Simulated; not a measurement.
## Energy profile

The step: SiH₄O ([OH][SiH3]) + CH₅B ([BH2][CH3]) → BSiH₅O ([BH2][O][SiH3]) + CH₄; bonds formed: C2–H5; dative contacts that become bonds: B1–O6; bonds broken: B1–C2, H5–O6 (atoms numbered as in the saddle structure below).

B1  (-0.304, -0.678, 0.692)
C2  (-0.928, 0.859, 1.253)
H3  (-1.091, -1.140, -0.093)
H4  (0.008, -1.333, 1.643)
H5  (0.205, 0.634, 0.475)
O6  (0.991, -0.133, -0.058)
Si7  (1.127, -0.337, -1.701)
H8  (-1.771, 0.344, 1.719)
H9  (-1.360, 1.575, 0.547)
H10  (-0.400, 1.386, 2.051)
H11  (2.405, 0.284, -2.123)
H12  (-0.007, 0.327, -2.396)
H13  (1.124, -1.788, -2.009)
(Å)

Electronic energies by CCSD(T) at an estimated basis limit (MP2 extrapolated from triple and quadruple zeta, plus CCSD(T) − MP2 in triple zeta), on PBE0-D4/def2-TZVP structures; CH9BOSi, closed shell; no counterpoise correction. Program: an electronic-structure code. Basis: def2-TZVPP and def2-QZVPP. Cores are frozen in the correlated methods. Extrapolation: Hartree–Fock as exp(−7.88 √X), correlation as X^−2.97.

Give the profile in kJ/mol, counted from the separated reactants. (An estimate is asked for; the value comes from the calculation.)

Computed:
```json
{"point": "separated: CH5B (linked as [BH2][CH3]; B1, C2, H3, H4, H8, H9, H10; singlet) + SiH4O (linked as [OH][SiH3]; H5, O6, Si7, H11, H12, H13; singlet)", "kJ/mol": "0.0"}
{"point": "start structure", "kJ/mol": "-43.5"}
{"point": "saddle", "kJ/mol": "67.9"}
{"point": "end structure", "kJ/mol": "-147.1"}
{"point": "separated: BSiH5O (linked as [BH2][O][SiH3]; B1, H3, H4, O6, Si7, H11, H12, H13; singlet) + CH4 (C2, H5, H8, H9, H10; singlet)", "kJ/mol": "-141.5"}
```

No T1 diagnostic of these runs exceeds 0.013.

The step is the kind of ligand exchange by which a precursor binds to a hydroxyl group, or is hydrolysed, in atomic layer deposition of oxides.

For scale, one of the runs: CCSD(T)/def2-TZVPP, 261 basis functions, launched by `dft run in.yaml --threads 4 --pin off --events-out ev --progress --plain --max-ram 9574MiB`. Time: 3.3 min of wall clock on 4 CPU threads of an Arm Neoverse N1; the host was shared. Peak host memory: 6.2 GiB.
